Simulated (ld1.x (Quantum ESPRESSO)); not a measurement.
Pseudopotential generation for silver (Ag): TM, PBE, scalar-relativistic.

```
Element                 : Ag (Z = 47)
Generator               : ld1.x (Quantum ESPRESSO) 7.5
Type                    : norm-conserving Troullier–Martins (Kleinman–Bylander form)
Functional              : PBE
Relativity              : scalar-relativistic
Frozen core             : [Kr]
Valence charge          : 11
Reference configuration : 4d10 5s1 5p0
Partial waves           : 5s (bound): rc 2.55 bohr; 4d (bound): rc 1.55 bohr; 5p (bound, empty): rc 2.50 bohr
Local potential         : the p channel
Core correction         : a·sin(br)/r model core inside 1.60 bohr
```

All-electron outer shells of the reference configuration (PBE, scalar-relativistic, ld1.x):

| shell | level (eV) | outermost node (bohr) | outermost maximum (bohr) |
| --- | --- | --- | --- |
| 4s | -95.05 | 0.44 | 0.82 |
| 4p | -58.57 | 0.44 | 0.87 |
| 4d | -7.44 | 0.43 | 1.04 |
| 5s | -4.40 | 1.11 | 2.49 |
| 5p | -0.74 | 1.25 | 3.86 |

(1) Estimate the cutoffs (Ry, on a coarse ladder) from which the occupation-weighted sum of valence levels, in a spherical-Bessel basis at the reference potential, stays within 10 and 1 mRy of its value at 400 Ry.

(2) What does a ghost test show?

(3) Which valence shell sets the plane-wave cutoff?

(4) Tests: 4d10 5s0 5p0; 4d9 5s0 5p0; 4d8 5s0 5p0; 4d9 5s2 5p0; 4d10 5s0 5p1; 4d7 5s0 5p0; 4d9 5s1 5p1. Which has the largest error in its energy relative to the reference configuration, and how large is it?

Answers

(1) 70 Ry and 110 Ry.

(2) No extra level below or beside the all-electron valence levels (s, d, p, f tested).

(3) 4d: its level needs 70 Ry to come within 1 mRy, against 18 Ry for 5s.

(4) 4d7 5s0 5p0, with -2411 meV (all-electron minus pseudo) on +117.78 eV.

Run time: the calculation behind this took 1.2 s on one thread (processor not recorded).
